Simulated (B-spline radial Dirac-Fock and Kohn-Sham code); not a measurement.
# Md⁵⁺: non-radiative channels of the L1 vacancy

System: Md⁵⁺, configuration [Rn] 5f10.

Model: one-electron (LDA, Dirac) transition rates at Dirac-Fock energies. Program: a radial finite-basis atomic code. Kinetic energies are configuration averages from the vacuum level; the two-hole energies are estimated from single-hole states.

```
transition  kinetic energy (eV)  width (meV)  share (%)
   L1-L2N6                208.2          193        1.4
   L1-L2N7                228.4          259        1.9
   L1-L3M3               1262.7          406        3.0
   L1-L3M4               1908.7         3340       24.4
   L1-L3M5               2196.2         3890       28.5
   L1-L3N1               4864.6          252        1.8
   L1-L3N4               5789.5          573        4.2
   L1-L3N5               5863.8          657        4.8
   L1-L3N6               6289.7          322        2.4
   L1-L3N7               6310.0          376        2.8
   L1-L3O5               6793.2          138        1.0
   L1-M1M2              13760.9          201        1.5
   L1-M1M3              15217.5          260        1.9
   L1-M1M4              15867.8          183        1.3
   L1-M1M5              16143.6          206        1.5
   L1-M4M5              18687.8          268        2.0
```

Coster-Kronig rates are the weakest part of this model and often come out 1.5 to 2.5 times too large. The listed channels hold 84 % of the non-radiative rate. Summed by principal shells, of 13.7 eV in all: LLM 55.8 %, LLN 20.8 %, LMM 10.5 %, LLO 5.4 %, LMN 4.8 %, LMO 1.1 %.

Values without a named source are computed, but for edge energies of neutral atoms, which are taken from tables.
